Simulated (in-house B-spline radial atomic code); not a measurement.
Ra⁸⁺. Computed with a B-spline radial atomic code. Model: all-electron spherical atom, spin shells full or empty, radial basis limit, no spin-orbit coupling, Breit or QED, empty-state partial waves extrapolated as (l+1/2)^-4, RPA, G0W0 and static COHSEX of the highest shell as one setting changes (uncorrelated shells keep exact exchange).

Empty levels are discrete states of a finite basis, so the steps are uneven.

Without the two-electron picture change, core correlation of heavy ions comes too large.

Given: element Ra; charge 8; filled core Xe; hamiltonian one-electron scalar X2C; mean-field start PBE0; highest l of empty states 9; nuclear rms radius 5.7211 fm; lowest nl shells left uncorrelated 10; highest mean-field shell 6s; box radius 7.7 bohr.

Shell: 4f 7 7, 5d 5 5, 6s 1 1 (electrons up and down).

```
highest empty level kept (hartree)  RPA correlation energy (hartree)  G0W0 level (eV)  G0W0 minus most complete (meV)  COHSEX level (eV)  linearised minus solved G0W0 (meV)
                                27                           -1.0677          -127.23                            96.2            -129.25                                 4.7
                                54                           -1.1578          -127.29                            35.6            -129.41                                 4.8
                              94.5                           -1.1969          -127.31                            13.8            -129.47                                 4.8
                               162                           -1.2074          -127.32                             4.9             -129.5                                 4.8
                               270                           -1.2104          -127.33                             2.1            -129.51                                 4.8
                               486                            -1.212          -127.33                             0.7            -129.51                                 4.8
                               810                                 ?                ?                               ?                  ?                                   ?
                              1620                           -1.2127          -127.33                             0.1            -129.51                                 4.8
                              3240                           -1.2128          -127.33                               0            -129.52                                 4.8
                              6750                           -1.2128          -127.33                               0            -129.52                                 4.8
                             16200                                 ?                ?                               ?                  ?                                   ?
                             54000                           -1.2128          -127.33                               0            -129.52                                 4.8
```

**Question.** What follows for highest empty level kept = 16200?

**Answer.** RPA correlation energy -1.2128 hartree; G0W0 level -127.33 eV; G0W0 minus most complete 0 meV; COHSEX level -129.52 eV; linearised minus solved G0W0 4.8 meV.

**Question.** What follows for highest empty level kept = 810?

**Answer.** RPA correlation energy -1.2125 hartree; G0W0 level -127.33 eV; G0W0 minus most complete 0.3 meV; COHSEX level -129.51 eV; linearised minus solved G0W0 4.8 meV.

Time and hardware: 12 timed runs behind this took 1.6 to 2.2 s of wall time each (median 1.9 s), on one thread of Arm Neoverse N1. The hosts were shared with other jobs.
